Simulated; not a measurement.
Species: Lu53+. Configuration: [Ar] (the NIST ground configuration). All-electron calculation, Dirac Kohn-Sham, PBE, spin-unpolarised, spherical densities, point nucleus. Program: a radial shooting solver on a logarithmic mesh with Libxc functionals.

Normalised radial functions P(r) = r R(r) (large component), r in bohr:

r,2s1/2,2p1/2,3s1/2
0.001676,0.8811,0.0969,0.4468
0.002081,1.0257,0.1249,0.5198
0.002582,1.1841,0.1622,0.5995
0.003205,1.3526,0.2123,0.6839
0.003977,1.5242,0.2795,0.7693
0.004936,1.6876,0.3697,0.8495
0.006127,1.8256,0.4903,0.9153
0.007665,1.9161,0.6571,0.9547
0.009513,1.9198,0.8683,0.9471
0.01181,1.8023,1.1390,0.8740
0.01465,1.5224,1.4761,0.7137
0.01819,1.0440,1.8797,0.4482
0.02257,0.3500,2.3367,0.0717
0.02801,-0.5390,2.8141,-0.3964
0.03477,-1.5463,3.2531,-0.8983
0.04315,-2.5294,3.5702,-1.3276
0.05355,-3.2941,3.6707,-1.5354
0.06646,-3.6460,3.4787,-1.3659
0.08249,-3.4733,2.9794,-0.7292
0.1024,-2.8249,2.2513,0.3083
0.1271,-1.9219,1.4572,1.4710
0.1577,-1.0610,0.7796,2.3402
0.1957,-0.4555,0.3293,2.5625
0.2429,-0.1440,0.1038,2.1016
0.3015,-0.0313,0.0228,1.2913
0.3741,-0.0043,0.0032,0.5753
0.4643,-0.0003,0.0003,0.1755
0.5763,0.0000,0.0000,0.0339

2s1/2: eigenvalue -14390.4 eV, 1 radial node at r = 0.0247 bohr, <r> = 0.0805 bohr, 90 % of the charge inside 0.125 bohr. 2p1/2: eigenvalue -13935.1 eV, 0 radial nodes, <r> = 0.0668 bohr, 90 % of the charge inside 0.110 bohr. 3s1/2: eigenvalue -5580.7 eV, 2 radial nodes at r = 0.0234, 0.0966 bohr, <r> = 0.198 bohr, 90 % of the charge inside 0.288 bohr.

Run time: the calculation behind this needed 0.07 s (wall time) on one thread of Arm Neoverse V2. The host was shared with other jobs.
